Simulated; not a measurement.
One change: `[CH3][In]([F])[SiH3]` becomes `CB(F)[SiH3]`.

PBE0-D4/def2-TZVP geometries, multiplicity 1.

Elements past krypton have def2 core potentials.

```
                                          property  `[CH3][In]([F])[SiH3]`
                LUMO energy (PBE0/def2-TZVPP) / eV                   -1.72
  size of the dipole moment (B3LYP/def2-TZVPP) / D                    3.37
                 HOMO energy (PBE/def2-TZVPP) / eV                   -6.40
size of the dipole moment (ωB97M-V/def2-TZVPP) / D                    3.36
              HOMO–LUMO gap (PBE0/def2-TZVPP) / eV                    5.81
             HOMO energy (ωB97M-V/def2-TZVPP) / eV                   -9.54
```

Question: Give the same properties after the change, and the shifts. (Best estimate.)

Answer: The calculation gave: 
| property | `CB(F)[SiH3]` | shift |
| --- | --- | --- |
| LUMO energy (PBE0/def2-TZVPP) / eV | -1.22 | 0.50 |
| size of the dipole moment (B3LYP/def2-TZVPP) / D | 1.33 | -2.04 |
| HOMO energy (PBE/def2-TZVPP) / eV | -6.65 | -0.25 |
| size of the dipole moment (ωB97M-V/def2-TZVPP) / D | 1.33 | -2.03 |
| HOMO–LUMO gap (PBE0/def2-TZVPP) / eV | 6.73 | 0.92 |
| HOMO energy (ωB97M-V/def2-TZVPP) / eV | -10.12 | -0.58 |

With PBE0 the HOMO falls by 0.43 eV and the LUMO rises by 0.50 eV, so the gap widens by about 0.93 eV. PBE moves the HOMO by -0.25 eV and ωB97M-V by -0.58 eV. Dipoles are sizes alone; their direction can turn.

B3LYP here is the variant with VWN-RPA as its local correlation; programs differ in this.

Positive LUMOs are unbound, so they and the gaps depend on the basis.

Wall-clock times of runs on species here (10 atoms): PBE0-D4/def2-TZVPP single point (2 runs), 1.6 to 3.4 s each; B97M-V/def2-TZVPP single point (2 runs), 3.6 to 12 s each; wB97M-V/def2-TZVPP single point (2 runs), 5.5 to 16 s each; PBE0-D4/def2-TZVP relaxation (2 runs), 29 to 34 s each; PBE0-D4/def2-TZVP vibrational analysis (2 runs), 67 s to 2.4 min each. They ran on 2 to 4 threads (processor not recorded). The program was a development build.
